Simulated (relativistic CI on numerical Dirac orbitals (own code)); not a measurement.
Fm I: computed level list

Computed by Dirac-Coulomb-Breit CI, separate exchange-only KLI orbitals for each configuration, model QED, valence Slater integrals scaled by 0.85, P86 correlation energy added to each configuration (own radial code, finite nucleus).

Configurations in the expansion (outside the closed core [Rn]): 5f¹²7s², 5f¹²7s7p, 5f¹²7s7d, 5f¹²7s6d, 5f¹³7s, 5f¹²7s8s, 5f¹¹7s²6d, 5f¹³7p, 5f¹²7s8p, 5f¹²6d7p, 5f¹²7s9s, 5f¹¹7s²7p, 5f¹⁴, 5f¹²7s9p. Double excitations out of closed p, d and f shells are left out; levels of such configurations are missing from the list, as are those of other unlisted configurations, and high levels can miss mixing partners.

The lowest level is 5f¹²7s² ³H6, with 96 % of that term; Hund's rules for 5f¹²7s² give ³H with J = 6, in agreement.

```csv
No.,Configuration,Term,J,E (cm⁻¹),%,Next component (%),jj configuration (%)
1,5f¹²7s²,³H,6,0.0,96,3 ¹I,5f7/2^6 (95)
2,5f¹²7s²,³F,4,3299.3,60,34 ¹G,5f7/2^6 (99)
3,5f¹¹7s²6d,⁵G°,6,11694.8,70,14 ⁵H°,5f7/2^5 6d3/2 (85)
4,5f¹²7s²,¹D,2,12571.4,46,38 ³F,5f7/2^6 (86)
5,5f¹¹7s²6d,⁵H°,7,12740.1,69,15 ⁵I°,5f7/2^5 6d3/2 (75)
6,5f¹²7s7p,⁵G°,6,12834.7,63,16 ⁵H°,5f7/2^6 7s 7p1/2 (88)
7,5f¹²7s²,³H,5,13183.4,99,,5f5/2^5 5f7/2^7 (99)
8,5f¹¹7s²6d,³L°,9,13532.7,48,26 ⁵L°,5f7/2^5 6d3/2 (88)
9,5f¹²7s7p,³I°,6,14189.3,36,24 ¹I°,5f7/2^6 7s 7p1/2 (81)
10,5f¹²7s7p,⁵I°,7,14318.0,34,32 ³I°,5f7/2^6 7s 7p1/2 (79)
11,5f¹¹7s²6d,⁵I°,8,14514.1,47,24 ⁵K°,5f7/2^5 6d3/2 (80)
12,5f¹²7s7p,³G°,5,14722.7,34,25 ⁵G°,5f7/2^6 7s 7p1/2 (74)
13,5f¹¹7s²6d,⁵L°,10,14734.0,89,10 ³M°,5f7/2^5 6d5/2 (89)
14,5f¹¹7s²7p,⁵H,7,14964.8,59,23 ³I,5f7/2^5 7p1/2 (87)
15,5f¹¹7s²7p,³K,8,15277.0,48,25 ⁵I,5f7/2^5 7p1/2 (88)
16,5f¹¹7s²6d,⁵K°,9,16019.8,69,28 ³L°,5f7/2^5 6d5/2 (87)
17,5f¹²7s7p,³G°,4,16384.5,24,20 ⁵D°,5f7/2^6 7s 7p1/2 (95)
18,5f¹²7s²,³H,4,16641.8,36,33 ³F,5f5/2^5 5f7/2^7 (96)
19,5f¹¹7s²6d,³K°,8,17060.7,42,28 ⁵I°,5f7/2^5 6d5/2 (65)
20,5f¹¹7s²6d,³G°,5,17102.4,28,18 ⁵G°,5f7/2^5 6d5/2 (51)
21,5f¹²7s7p,⁵I°,8,17474.1,78,8 5f¹¹7s²6d ⁵I°,5f7/2^6 7s 7p3/2 (76)
22,5f¹²7s²,³F,3,17581.2,99,1 5f¹²7s6d ³F,5f5/2^5 5f7/2^7 (99)
23,5f¹²7s7p,¹G°,4,17633.5,22,17 ⁵D°,5f7/2^6 7s 7p1/2 (65)
24,5f¹¹7s²6d,³I°,7,17833.2,46,13 ⁵H°,5f7/2^5 6d5/2 (61)
25,5f¹¹7s²6d,³H°,6,17885.2,33,18 ⁵H°,5f7/2^5 6d5/2 (63)
26,5f¹²7s7p,³G°,5,17913.3,19,15 ⁵F°,5f7/2^6 7s 7p1/2 (48)
27,5f¹²7s7p,³F°,3,17932.1,31,22 ³G°,5f7/2^6 7s 7p1/2 (82)
28,5f¹²7s7p,⁵H°,7,18373.9,60,28 ³I°,5f7/2^6 7s 7p3/2 (92)
29,5f¹²7s7p,³H°,6,18648.2,45,26 ⁵H°,5f7/2^6 7s 7p3/2 (90)
30,5f¹²7s7p,³G°,4,18835.3,43,28 ¹G°,5f7/2^6 7s 7p3/2 (73)
31,5f¹²7s7p,³H°,5,18836.7,27,24 ³G°,5f7/2^6 7s 7p3/2 (83)
32,5f¹²7s6d,⁵F,5,19338.7,84,11 ⁵G,5f7/2^6 7s 6d3/2 (81)
33,5f¹¹7s²6d,³F°,4,20480.7,25,20 ³G°,5f7/2^5 6d3/2 (85)
34,5f¹²7s6d,⁵K,9,20769.9,96,3 ³L,5f7/2^6 7s 6d5/2 (94)
35,5f¹²7s6d,⁵F,4,21102.5,41,38 ³F,5f7/2^6 7s 6d3/2 (58)
36,5f¹²7s6d,⁵G,6,21150.6,88,7 ⁵H,5f7/2^6 7s 6d3/2 (52)
37,5f¹²7s7p,³G°,5,21260.7,32,25 ⁵F°,5f7/2^6 7s 7p3/2 (76)
38,5f¹²7s6d,⁵K,8,21262.1,50,45 ³K,5f7/2^6 7s 6d3/2 (53)
39,5f¹²7s7p,⁵G°,6,21355.4,59,33 ³H°,5f7/2^6 7s 7p3/2 (97)
40,5f¹²7s7p,³F°,3,21667.6,25,16 ³D°,5f7/2^6 7s 7p3/2 (82)
41,5f¹²7s7p,³F°,2,21740.5,41,23 ³D°,5f7/2^6 7s 7p3/2 (93)
42,5f¹²7s6d,³K,7,21768.6,47,30 ¹K,5f7/2^6 7s 6d3/2 (85)
43,5f¹¹7s²7p,⁵K,9,21784.4,89,10 ³L,5f7/2^5 7p3/2 (87)
44,5f¹²7s7p,³F°,4,21787.4,33,22 ³G°,5f7/2^6 7s 7p3/2 (89)
45,5f¹¹7s²6d,³G°,5,21919.2,20,15 ³H°,5f7/2^5 6d3/2 (69)
```

Energies count from the lowest computed level; ° marks odd parity. Filled j subshells are mostly left out of the jj labels.

The mean weight of the leading LS term, summed over parents, in these 45 levels is 52 %, and that of the leading jj configuration (from the same eigenvectors) 80 %, so jj coupling describes them better and the LS labels are nominal.

Correlation outside the listed configurations is missing or only estimated: errors of thousands of cm⁻¹ between configurations and terms are usual at this charge. Rates and lifetimes follow the computed energies and can be off by large factors. The fine structure of a lone outer electron comes out too small, for d and f at times inverted, and misplaced configurations move strength between like terms.

LS names give the leading component of a level, which can be under half, so a name can repeat, a term be missing and a line seem to break the LS rules.

The calculation behind this needed 3.1 s of wall time on one thread of Arm Neoverse V2. The host was shared with other jobs.
